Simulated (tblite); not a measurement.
C3H2Cl4OSi.
Bonds: O1–C2 (double), C2–C3 (double), C3–Cl4, C3–C5, C5–Cl6, C5–Cl7, C5–Si8, Si8–Cl9. Hydrogens: H10, H11 on Si8.

A start from a force field or distance geometry was refined with tblite 0.8.0, GFN2-xTB geometry optimisation, gas phase. Values at the start:

```csv
coordinate,start
O1=C2,1.240 Å
C2=C3,1.322 Å
C3–Cl4,1.778 Å
C3–C5,1.492 Å
C5–Cl6,1.766 Å
C5–Cl7,1.787 Å
C5–Si8,1.879 Å
Si8–Cl9,2.119 Å
Si8–H10,1.456 Å
C2–C3–C5,122.4°
C3–C5–Cl6,112.7°
C3–C5–Cl7,105.0°
C3–C5–Si8,106.0°
Cl4–C3–C5,120.4°
Cl6–C5–Cl7,110.4°
Cl6–C5–Si8,112.8°
Cl7–C5–Si8,109.7°
```

Problem. How do these coordinates change at the GFN2-xTB level?

Solution. 
| coordinate | GFN2-xTB (Å or °) | change |
| --- | --- | --- |
| Si8–Cl9 | 1.992 | -0.127 |
| O1=C2 | 1.157 | -0.083 |
| C5–Si8 | 1.944 | +0.065 |
| C3–Cl4 | 1.749 | -0.029 |
| C5–Cl7 | 1.807 | +0.020 |
| C5–Cl6 | 1.785 | +0.019 |
| C2=C3 | 1.305 | -0.017 |
| C3–C5 | 1.479 | -0.013 |
| Si8–H10 | 1.455 | -0.001 |
| C3–C5–Si8 | 115.1 | +9.1 |
| C3–C5–Cl7 | 109.8 | +4.8 |
| C3–C5–Cl6 | 108.2 | -4.5 |
| Cl4–C3–C5 | 116.4 | -4.0 |
| C2–C3–C5 | 125.9 | +3.5 |
| Cl6–C5–Si8 | 109.3 | -3.5 |
| Cl7–C5–Si8 | 106.7 | -3.0 |
| Cl6–C5–Cl7 | 107.4 | -3.0 |

The energy falls by 27.0 kcal/mol over 152 L-BFGS steps, the largest force on an atom goes from 6.29 to 0.004 eV/Å, and the atoms move by 1.190 Å rms after alignment. The bond that changes most is Si8–Cl9 (chlorine-bound silicon to silicon-bound chlorine), which shortens by 0.127 Å. Bonds longer at the end by more than 0.005 Å: 3 of 10; shorter: 5. Among the dihedrals that turn most is Cl4–C3–C5–Si8, from 64° to -39°. Rotational constants go from 872.0, 674.4, 549.7 to 786.5, 641.4, 566.0 MHz.

On an Arm Neoverse V2 with one thread, shared host with 32 logical CPUs at a one-minute load of 25, this took 1.5 s wall.

Its GFN2-xTB frequencies are all real (lowest 24 cm⁻¹). The numbers are those of one conformer. 3 starts were optimised and ended at 0.00, 0.41 and 2.30 kcal/mol (GFN2-xTB); the lowest of these is shown.

The numbers are calculated, not measured.
